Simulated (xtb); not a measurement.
Someone meant to run GFN2-xTB (xtb) on C4H7 (SMILES [CH]1CCC1), doublet, geometry from GFN2-xTB, atoms displaced at random by about 0.06 Å a coordinate.

Here is a job for xtb.
```
$ xtb mol.xyz --gfn 2 --chrg 0 --uhf 1 --opt --iterations 3 --json

# file mol.xyz
11

C     -0.02026139     1.11369356     0.09763390
C     -0.02577211    -0.99919706    -0.10029832
C     -1.09915088     0.06543311     0.03265416
C      1.06167822     0.09630714     0.07282944
H      0.03269725     2.09858104     0.05316301
H     -0.07443823    -1.61431334    -0.88661273
H     -0.03883919    -1.69957179     0.75154906
H     -1.72375621     0.03057520     0.92084734
H     -1.73275706     0.14627367    -0.80802240
H      1.69216041     0.01067367     0.91903696
H      1.69939971     0.07779680    -0.86134856
```

Output, abridged:

```
          :  Broyden damping             0.4000000          :
          :  net charge                          0          :
          :  unpaired electrons                  1          :
          ...................................................

 iter      E             dE          RMSdq      gap      omega  full diag
   1    -12.2081324 -0.122081E+02  0.280E+00    8.98       0.0  T
   2    -12.2270110 -0.188786E-01  0.161E+00    8.78       1.0  T
   3    -12.2273593 -0.348314E-03  0.654E-01    8.90       1.0  T

   *** convergence criteria cannot be satisfied within 3 iterations ***

         #    Occupation            Energy/Eh            Energy/eV
      -------------------------------------------------------------
         1        2.0000           -0.6405736             -17.4309
       ...           ...                  ...                  ...
         6        2.0000           -0.5177854             -14.0897
         7        2.0000           -0.4726723             -12.8621
         8        2.0000           -0.4662830             -12.6882
         9        2.0000           -0.4415698             -12.0157
        10        2.0000           -0.4242676             -11.5449
        11        2.0000           -0.4166809             -11.3385
ERROR STOP

Error termination. Backtrace:
        12        1.0000           -0.2964140              -8.0658 (HOMO)
        13                          0.0307457               0.8366 (LUMO)
        14                          0.0746101               2.0302
        15                          0.1196132               3.2548
        16                          0.1328226               3.6143
        17                          0.1404383               3.8215
       ...                                ...                  ...
        23                          0.5964482              16.2302
      -------------------------------------------------------------
                  HL-Gap            0.3271597 Eh            8.9025 eV
             Fermi-level           -0.2446908 Eh           -6.6584 eV

########################################################################
[ERROR] Program stopped due to fatal error
-3- Single point calculation terminated
-2- xtb_calculator_singlepoint: Electronic structure method terminated
-1- scf: Self consistent charge iterator did not converge
########################################################################

abnormal termination of xtb
```

**Question.** Diagnose this run.

**Answer.** --iterations 3 is too few SCF cycles. The run doesn't converge: `-1- scf: Self consistent charge iterator did not converge`. Mend: leave the default.
```diff
-$ xtb mol.xyz --gfn 2 --chrg 0 --uhf 1 --opt --iterations 3 --json
+$ xtb mol.xyz --gfn 2 --chrg 0 --uhf 1 --opt --json
```
The mended run converges to -12.02850 Eh.
